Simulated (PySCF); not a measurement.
Compound: C₃H₇Cl₂O₂Si (doublet state).
SMILES with atom numbers: `[CH3:1][O:2][SiH:3][O:4][CH2:5][CH:6]([Cl:7])[Cl:8]` (hydrogens: H9, H10, H11 on C1; H12 on Si3; H13, H14 on C5; H15 on C6)

Geometry (GFN2-xTB, Å), atoms numbered from 1 in this order:
```xyz
15
C3H7Cl2O2Si angstrom
C     -2.9428    0.3105    0.1774
O     -1.6020    0.1812   -0.1764
Si    -0.9176   -0.6340   -1.4144
O      0.6765   -0.3883   -1.2602
C      1.4293   -0.3413   -0.0843
C      2.5639    0.6504   -0.2789
Cl     3.6856    0.0709   -1.5218
Cl     3.4330    0.8817    1.2499
H     -3.0185    1.0935    0.9332
H     -3.5529    0.5841   -0.6863
H     -3.3243   -0.6263    0.5911
H     -1.2709   -2.0485   -1.3445
H      0.8146   -0.0114    0.7602
H      1.8349   -1.3364    0.1327
H      2.1868    1.6218   -0.6051
```

The hyperfine couplings belong to this conformer and change with its torsions.

Method: UKS B3LYP, pcH-1 on C Cl H O Si, non-relativistic, mean-field spin-orbit, GIAO (PySCF). Isolated species at its GFN2-xTB geometry (one conformer only). Couplings are sensitive to structure, and on GFN2-xTB geometries they can be far from those on DFT ones, by a factor of two or more for some ions and for spin on atoms past the first row. The SCF solution wasn't tested for stability.

Computed for the main isotopes (class means, splittings of 0.05 mT or more): g = 2.0019; H12 1H +223.0 MHz (7.96 mT); H9/H10/H11 1H +3.2 MHz (0.11 mT); 8 first-order lines, 8.30 mT wide.

(1) What changes when 1H at H9/H10/H11 is replaced by 2H at all these sites?

(2) Where do the 29Si satellites of Si3 appear, and how strong are they?

(3) Where do the 17O satellites of O4 appear, and how strong are they?

(4) Where do the 17O satellites of O2 appear, and how strong are they?

## Answers

(1) The spin density stays the same (vibrational effects aside), so a scales with the nuclear g factor: 0.85744/5.58569 = 0.1535, so a goes from +3.2 to +0.5 MHz (0.017 mT). The spin goes from 1/2 to 1, so the 1:3:3:1 quartet becomes a 1:3:6:7:6:3:1 septet. The spectrum then has 14 first-order lines over 8.06 mT, counting the new splitting although it is under 0.05 mT.

| offset from centre (mT) | relative intensity |
| --- | --- |
| -4.03 | 1 |
| -4.01 | 3 |
| -4.00 | 6 |
| -3.98 | 7 |
| -3.96 | 6 |
| -3.94 | 3 |
| -3.93 | 1 |
| +3.93 | 1 |
| +3.94 | 3 |
| +3.96 | 6 |
| +3.98 | 7 |
| +4.00 | 6 |
| +4.01 | 3 |
| +4.03 | 1 |

(2) a = -751.2 MHz, or 26.81 mT in magnitude, and I = 1/2, so to first order each main line has two satellites, at ±13.41 mT. The isotope's abundance is about 4.7 %, shared among 2 lines, so each has 2.5 % of the main line's intensity. At 340 mT second-order shifts move them to lower field by up to 0.53 mT.

(3) a = -83.6 MHz, or 2.98 mT in magnitude, and I = 5/2, so to first order each main line has six satellites, at ±1.49, ±4.47, ±7.46 mT. The isotope's abundance is about 0.038 %, shared among 6 lines, so each has 0.0063 % of the main line's intensity. At 340 mT second-order shifts move them to lower field by up to 0.11 mT.

(4) a = -25.5 MHz, or 0.91 mT in magnitude, and I = 5/2, so to first order each main line has six satellites, at ±0.45, ±1.36, ±2.27 mT. The isotope's abundance is about 0.038 %, shared among 6 lines, so each has 0.0063 % of the main line's intensity.

Means are taken over nuclei equivalent by connectivity, which assumes that they swap fast.

Cost: the PySCF run behind this (15 atoms in its input) needed 3.1 min of wall time on one thread of Arm Neoverse V1, with a peak memory of 1 GiB. The host was shared with other jobs.
